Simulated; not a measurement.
Computed with an electronic-structure code on PBE0-D4/def2-TZVP structures; ΔE is electronic, products minus reactants. CBS: MP2 limit from def2 TZ/QZ plus the TZ coupled-cluster correction, frozen cores. For Se outer-core shells are correlated without core-valence functions, which leaves a few kJ/mol of doubt a bond. Scalar relativity is left out up to krypton. One conformer a species, not always the lowest.

`CB(C)BN` + `[SiH3][SeH]` → `NB[Se][SiH3]` + `CBC`  (cleavage of the B–B bond)

`CB(C)BN`:

Z-matrix (Å, degrees):
```
C
B 1 1.571
H 1 1.102 2 104.7
H 1 1.094 2 114.4 3 115.6
H 1 1.092 2 115.5 3 -115.8
C 2 1.571 1 118.2 3 -92.3
B 2 1.686 1 120.7 3 90.4
H 6 1.093 2 115.4 1 151.8
H 6 1.102 2 104.9 1 -92.3
H 6 1.094 2 114.2 1 23.3
N 7 1.394 2 125.7 1 -88.0
H 7 1.209 2 118.9 1 91.7
H 11 1.006 7 123.1 2 179.7
H 11 1.006 7 123.9 2 -0.3
```

`[SiH3][SeH]`:

Cartesian coordinates in Å:
```
Si -0.370 -0.308 -0.316
Se 0.290 1.115 1.338
H -0.046 0.233 -1.659
H -1.840 -0.419 -0.157
H 0.259 -1.643 -0.165
H 1.707 1.022 0.959
```

`NB[Se][SiH3]`:

Z-matrix (Å, degrees):
```
Si
Se 1 2.271
H 1 1.482 2 107.6
H 1 1.486 2 111.7 3 -120.3
H 1 1.490 2 110.8 3 119.5
B 2 1.963 1 100.5 3 -166.8
N 6 1.387 2 125.6 1 4.4
H 6 1.194 2 114.6 1 -175.9
H 7 1.006 6 121.3 2 179.5
H 7 1.006 6 125.1 2 2.4
```

`CBC`:

Z-matrix (Å, degrees):
```
C
B 1 1.558
H 1 1.093 2 113.7
H 1 1.102 2 105.5 3 114.6
H 1 1.092 2 115.1 3 -128.0
C 2 1.557 1 123.5 3 143.0
H 2 1.204 1 118.3 3 -36.9
H 6 1.102 2 105.4 1 -101.6
H 6 1.093 2 113.8 1 143.8
H 6 1.093 2 115.0 1 15.7
```

| species | CCSD(T)/CBS(def2) energy (Eh) |
| --- | --- |
| `CB(C)BN` | -185.85427 |
| `[SiH3][SeH]` | -2692.20088 |
| `NB[Se][SiH3]` | -2772.97652 |
| `CBC` | -105.11307 |

Question: Work out ΔE.

Answer: ΔE = (-2772.97652) + (-105.11307) − (-185.85427) − (-2692.20088) = -0.03444 Eh = -21.6 kcal/mol.

Largest T1 diagnostic among the species: 0.012.

The D4 term adds −0.9 kcal/mol with B3LYP and −0.4 kcal/mol with PBE0; it sums over pairs of atoms, weighted by their polarisabilities, and B3LYP, whose exchange is more repulsive, gets the larger term.

B3LYP here is the variant with VWN-RPA as its local correlation; programs differ in this.

Wall times of runs on species here (6 to 14 atoms): PBE0-D4/def2-TZVP relaxation (4 runs), 6.5 to 31 s each on 2 to 4 threads; PBE0-D4/def2-TZVP vibrational analysis (2 runs), 33 to 88 s each on 2 threads. They ran on Arm Neoverse V1 or Arm Neoverse V2 (where recorded). Some hosts were shared, so the times are rough. The program was a development build.
